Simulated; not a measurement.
Reactions of BH$_{7}$OSi$_{2}$ (`B[SiH2][SiH2]O`).

Isolated molecules relaxed with PBE0-D4/def2-TZVP; ΔE leaves out vibrations. CBS: MP2 limit from def2 TZ/QZ plus the TZ coupled-cluster correction, frozen cores. This one scheme is used for every species. Functionals use def2-TZVPP. Elements past krypton have def2 core potentials. For In outer-core shells are correlated without core-valence functions, which leaves a few kJ/mol of doubt a bond. Each species was taken in one conformer, which may not be the lowest. Close contacts that the SMILES don't draw, and that count in the energies: Cl···B 2.28 Å in `B[SiH2][SiH2]Cl`.

```tsv
reaction	MP2/CBS(def2) (eV)	ωB97M-V (eV)	HF/CBS(def2) (eV)	r2SCAN-D4 (eV)
`B[SiH2][SiH2]O` + `OBF` → `B[SiH2]OBF` + silanol	-0.90	-0.85	-1.20	-0.71
`B[SiH2][SiH2]O` + `[SiH3]CSCS` → `O[SiH2]SC[SiH3]` + `B[SiH2]CS`	-1.11	-1.08	-1.14	-0.97
`B[SiH2][SiH2]O` + `F[SiH2]O[SiH2][SiH3]` → `B[SiH2][SiH2][SiH3]` + `O[SiH2]O[SiH2]F`	-0.55	-0.52	-0.49	-0.51
`B[SiH2][SiH2]O` + `[CH3][InH][CH2]Cl` → `B[SiH2][SiH2]Cl` + `[CH3][InH][CH2]O`	0.49	0.38	0.86	0.41
```

(1) Give the CCSD(T)/CBS values in the same order. (Best estimate.)

Largest T1 diagnostic: 0.014, for `B[SiH2][SiH2][SiH3]`.

## Answers

(1) The program gave: -0.83, -1.03, -0.53, 0.51 eV.

Wall-clock times of runs on species here (5 to 13 atoms): PBE0-D4/def2-TZVPP single point (13 runs), 1 to 6 s each; CCSD(T)/def2-TZVPP single point (13 runs), 5.5 s to 10 min each. They ran on 2 to 4 threads of various AMD EPYC, Arm Neoverse and Intel Xeon processors (where recorded). Some hosts were shared, so the times are rough. The program was a development build.
